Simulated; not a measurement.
Reaction (ligand exchange at a Zn–O bond): `OC[O][Zn][Br]` + dimethylamine → `C[N](C)[Zn][Br]` + `OCO`

Calculated with an electronic-structure code (gas phase, PBE0-D4/def2-TZVP geometries, no zero-point term in ΔE). CCSD(T)/CBS adds triple-zeta CCSD(T) − MP2 to the extrapolated MP2 energy (def2 sets, frozen cores). This one scheme is used for every species. For Br outer-core shells are correlated without core-valence functions, which leaves a few kJ/mol of doubt a bond. Scalar relativity is left out up to krypton. Each species was taken in one conformer, which may not be the lowest. Close contacts that the SMILES don't draw, and that count in the energies: Zn···O 2.23 Å in `OC[O][Zn][Br]`.

`OC[O][Zn][Br]`:

```xyz
8

O     0.715    0.413   -0.536
C    -0.736    0.582   -0.484
O    -1.157   -0.069    0.628
Zn    0.372   -0.860    1.264
Br    1.885   -2.061    2.389
H     1.013    0.166   -1.416
H    -0.932    1.661   -0.433
H    -1.160    0.168   -1.412
```

`CNC`:

```xyz
10

C     0.861   -0.824    0.198
N    -0.522   -0.412    0.250
C    -0.706    0.974   -0.114
H     0.942   -1.889    0.424
H     1.432   -0.281    0.957
H     1.349   -0.639   -0.775
H    -1.079   -1.002   -0.354
H    -0.220    1.613    0.629
H    -1.770    1.221   -0.114
H    -0.288    1.239   -1.100
```

`C[N](C)[Zn][Br]`:

Cartesian coordinates in Å:
```
C -0.040 1.115 0.760
N -0.151 -0.069 -0.049
C 1.128 -0.619 -0.408
Zn -1.724 -0.786 -0.558
Br -3.670 -1.674 -1.187
H -1.022 1.516 1.022
H 0.511 1.914 0.240
H 0.494 0.917 1.703
H 1.734 0.100 -0.983
H 1.717 -0.897 0.480
H 1.022 -1.517 -1.022
```

`OCO`:

```xyz
7

O     0.819   -0.894    0.127
C    -0.184   -0.054   -0.363
O    -0.495    0.989    0.512
H     1.617   -0.368    0.236
H    -1.044   -0.708   -0.543
H     0.108    0.432   -1.299
H    -0.821    0.603    1.330
```

| species | CCSD(T)/CBS(def2) energy (Eh) |
| --- | --- |
| `OC[O][Zn][Br]` | -4541.97917 |
| `CNC` | -135.00321 |
| `C[N](C)[Zn][Br]` | -4486.16677 |
| `OCO` | -190.79619 |

Work out ΔE.

ΔE = (-4486.16677) + (-190.79619) − (-4541.97917) − (-135.00321) = 0.01942 Eh = +0.53 eV.

Largest T1 diagnostic among the species: 0.013.

From PBE to PBE0 (25 % exact exchange), in def2-TZVPP and without D4, ΔE moves by +0.05 eV. In def2-TZVPP, CCSD(T) changes the Hartree–Fock value by −0.16 eV (the triples alone add −0.01 eV) and MP2 changes it by −0.23 eV.

Wall times of runs on species here (7 to 11 atoms): PBE0-D4/def2-TZVPP single point (4 runs), 1 to 9 s each on 2 to 4 threads, plus one NVIDIA H100 GPU for one of the runs; CCSD(T)/def2-TZVPP single point (2 runs), 12 to 26 s each on 2 threads; PBE0-D4/def2-TZVP relaxation (4 runs), 6 s to 2.1 min each on 2 to 4 threads, plus one NVIDIA H100 GPU for one of the runs; PBE0-D4/def2-TZVP vibrational analysis (3 runs), 67 s to 6.3 min each on 2 to 4 threads, plus one NVIDIA H100 GPU for one of the runs. They ran on AMD EPYC 7R13 or Arm Neoverse V1 (where recorded). Some hosts and some GPUs were shared, and the program was a development build.
